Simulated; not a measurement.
Two structures, one formula

The two ends of one reaction step of CH₈FNSi, singlet (PBE0-D4/def2-TZVP).

A:

```
12
angstrom
Si -1.5264 -0.6988 0.6728
F -0.9983 -1.8928 -0.2627
H -2.5773 -1.2902 1.5303
H -2.0237 0.3426 -0.2521
N -0.3453 -0.0154 1.6785
H 1.0466 -0.3368 -1.4224
C 1.4304 0.6827 -1.4401
H -0.0534 -0.4624 2.5315
H 0.3657 0.5966 1.3132
H 2.1899 0.8016 -0.6666
H 1.8771 0.8866 -2.4126
H 0.6146 1.3862 -1.2697
```

B:

```tsv
atom	x (Å)	y (Å)	z (Å)
Si1	-0.8203	0.5187	0.0862
F2	1.0713	-2.3975	-0.1439
H3	-1.9839	-0.2389	-0.4390
H4	-1.3195	1.7888	0.6877
N5	-0.0929	-0.5355	1.2956
H6	0.6425	-1.7518	0.4235
C7	0.4509	0.8715	-1.2194
H8	-0.7459	-0.9678	1.9370
H9	0.6543	-0.1227	1.8406
H10	1.3006	1.4190	-0.8032
H11	0.8207	-0.0636	-1.6455
H12	0.0223	1.4799	-2.0194
```

Program: an electronic-structure code. Basis: def2-TZVPP. Cores are frozen in the correlated methods. B3LYP uses VWN-RPA correlation.

**Question.** Which structure is lower at CCSD(T), and by how much? (Judge from chemistry; the value comes from the calculation.)

**Answer.** The calculation gives: A, by 119.3 kJ/mol (electronic energy, against the other). By their contacts, A is a complex of SiNH₄F ([NH2][SiH2][F]) + CH₄ and B is a complex of CH₇NSi ([CH3][SiH2][NH2]) + HF.

All methods give the same order:

| method | E(B) − E(A) (kJ/mol) |
| --- | --- |
| SPW92 | 85.8 |
| PBE-D4 | 101.0 |
| BLYP-D4 | 116.2 |
| r2SCAN-D4 | 116.8 |
| B97M-V | 127.2 |
| PBE0-D4 | 105.9 |
| B3LYP-D4 | 119.9 |
| r2SCAN0-D4 | 117.5 |
| BHLYP-D4 | 128.5 |
| CAM-B3LYP-D4 | 122.9 |
| wB97X-V | 119.0 |
| wB97M-V | 119.2 |
| B2PLYP | 124.2 |
| PBE-QIDH | 113.5 |
| RPA on PBE | 121.4 |
| HF | 153.3 |
| MP2 | 118.2 |
| CCSD | 123.9 |
| CCSD(T) | 119.3 |

The T1 diagnostic stays at or below 0.011.

Labels in which every atom is bracketed show which atoms are joined, not bond orders.

For scale, one of the runs: CCSD(T)/def2-TZVPP, 247 basis functions, launched by `dft run in.yaml --threads 4 --pin off --events-out ev --progress --plain --max-ram 9574MiB`. Hardware: 4 CPU threads of an Arm Neoverse V1, shared host. Wall time 2.6 min; peak host memory 5.2 GiB.
